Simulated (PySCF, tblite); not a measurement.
Isomers of C6H5N2O (doublet state). Level: GFN2-xTB in tblite, geometry and Hessian alike; calculated harmonic values, unscaled, isolated species. This tight-binding method is rough: wavenumbers can miss measured ones by several per cent, in bad cases by 10 to 20. One conformer each. Open shells enter through the occupations alone, without spin polarisation, and single modes of such species can be off by tens of per cent.

Electronic energies: B3LYP/pcH-1 single points on the GFN2-xTB geometries (PySCF, gas phase).

```
                           SMILES  electronic energy, lowest = 0 (kcal/mol)
           C=N[C]1C=C[C@H](C#N)O1                                      12.5
          C=N[C@@H]1C=C[C](C#N)O1                                      14.7
[H]/[C]=N\[C@@H]1C=C[C@@H](C#N)O1                                      45.7
           N#C[CH][C@@H](C=O)CC#N                                       9.9
              N#C/C=C(\[CH]O)CC#N                                       0.0
            [H]/N=C\C1=COC[C]1C#N                                       8.3
            [H]/N=C\[C]1COC=C1C#N                                       6.2
```

How do GFN2-xTB zero-point energies change the relative energies?

| SMILES | ZPE (kcal/mol) | of it from modes above 1550 cm⁻¹ | electronic (kcal/mol) | with ZPE, lowest = 0 (kcal/mol) | lowest mode (cm⁻¹) | rings |
| --- | --- | --- | --- | --- | --- | --- |
| N#C/C=C(\[CH]O)CC#N | 59.7 | 29.1 | 0.0 | 0.0 | 16 | 0 |
| [H]/N=C\[C]1COC=C1C#N | 61.1 | 27.4 | 6.2 | 7.6 | 110 | 1 |
| [H]/N=C\C1=COC[C]1C#N | 61.0 | 27.5 | 8.3 | 9.6 | 77 | 1 |
| N#C[CH][C@@H](C=O)CC#N | 59.2 | 30.3 | 9.9 | 9.4 | 48 | 0 |
| C=N[C]1C=C[C@H](C#N)O1 | 59.9 | 27.5 | 12.5 | 12.7 | 73 | 1 |
| C=N[C@@H]1C=C[C](C#N)O1 | 60.4 | 27.5 | 14.7 | 15.4 | 68 | 1 |
| [H]/[C]=N\[C@@H]1C=C[C@@H](C#N)O1 | 59.4 | 30.0 | 45.7 | 45.4 | 52 | 1 |

The zero-point energies span 1.9 kcal/mol, from `N#C[CH][C@@H](C=O)CC#N` to `[H]/N=C\[C]1COC=C1C#N`. The lowest isomer stays, but the order above it changes.

And how do the electronic energies of GFN2-xTB itself compare?

`N#C/C=C(\[CH]O)CC#N` 15.6; `[H]/N=C\[C]1COC=C1C#N` 0.3; `[H]/N=C\C1=COC[C]1C#N` 1.7; `N#C[CH][C@@H](C=O)CC#N` 28.7; `C=N[C]1C=C[C@H](C#N)O1` 0.0; `C=N[C@@H]1C=C[C](C#N)O1` 4.3; `[H]/[C]=N\[C@@H]1C=C[C@@H](C#N)O1` 38.5 kcal/mol, lowest = 0. Against the energies above, taken from the same isomer `N#C/C=C(\[CH]O)CC#N`, the largest difference is 28.1 kcal/mol.

What do entropy and thermal enthalpy add at 298.15 K and 1 bar (rigid rotor, harmonic oscillator, one conformer each)?

```
                           SMILES  point group  symmetry number  S (cal/(mol K))  H − H(0) (kcal/mol)  ZPE + H − H(0) − TS (kcal/mol)
            [H]/N=C\[C]1COC=C1C#N           Cs                1             90.1                 5.70                            39.9
            [H]/N=C\C1=COC[C]1C#N           Cs                1             91.4                 5.79                            39.6
           N#C[CH][C@@H](C=O)CC#N           C1                1             99.3                 6.63                            36.3
           C=N[C]1C=C[C@H](C#N)O1           C1                1             91.1                 5.81                            38.6
          C=N[C@@H]1C=C[C](C#N)O1           C1                1             90.6                 5.71                            39.1
[H]/[C]=N\[C@@H]1C=C[C@@H](C#N)O1           C1                1             92.6                 5.90                            37.7
```

S holds R ln(2S + 1) for the spin.

Not tabulated: `N#C/C=C(\[CH]O)CC#N` (lowest mode only 16 cm⁻¹).

Wall-clock times with 14 atoms in the input: PySCF (7 runs), 67 s to 2.7 min each. They ran on one thread of various AMD EPYC and Arm Neoverse processors. The times give a sense of scale. The hosts were shared with other jobs.
